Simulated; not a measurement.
Mc, configuration [Rn] 5f14 6d10 7s1.5 7p3 7d0.5 (fractional occupations, a model configuration). All-electron calculation, Dirac Kohn-Sham, PBE, spin-unpolarised, spherical densities, point nucleus; open shells fill j = l - 1/2 first. Program: a radial shooting solver on a logarithmic mesh with Libxc functionals.

Normalised radial functions P(r) = r R(r) (large component), r in bohr:

```
   r/bohr * 6d3/2, o 7s1/2, + 7p1/2 (the largest magnitude, 0.968, reaches the edge; | marks zero, & curves that meet)
 0.002728                             *+o
 0.004738                             * &
 0.008162                             & +
  0.01418                           o |* +
  0.02462                          o  | +*
  0.04242                           + o     *
  0.07367                          +  |    o *
   0.1279                         *o  |  +
   0.2204                     *     o |+
   0.3828                       +     |       o   *
   0.6648                 o          *|        +
    1.145  *                       +  |       o
    1.989         +    *              |                      o
    3.455                 +         * |       o
    5.952                           + *o
    10.34                             &
    17.95                             &
    30.93                             &
```

6d3/2: eigenvalue -25.884 eV, 3 radial nodes at r = 0.111, 0.282, 0.654 bohr, <r> = 1.42 bohr, 90 % of the charge inside 2.09 bohr. 7s1/2: eigenvalue -20.220 eV, 6 radial nodes at r = 0.00927, 0.0419, 0.110, 0.238, 0.479, 1.01 bohr, <r> = 2.04 bohr, 90 % of the charge inside 2.94 bohr. 7p1/2: eigenvalue -10.201 eV, 5 radial nodes at r = 0.0333, 0.103, 0.235, 0.492, 1.08 bohr, <r> = 2.47 bohr, 90 % of the charge inside 3.65 bohr.

Cost: the run behind this took 0.29 s (wall time) on one thread (processor not recorded).
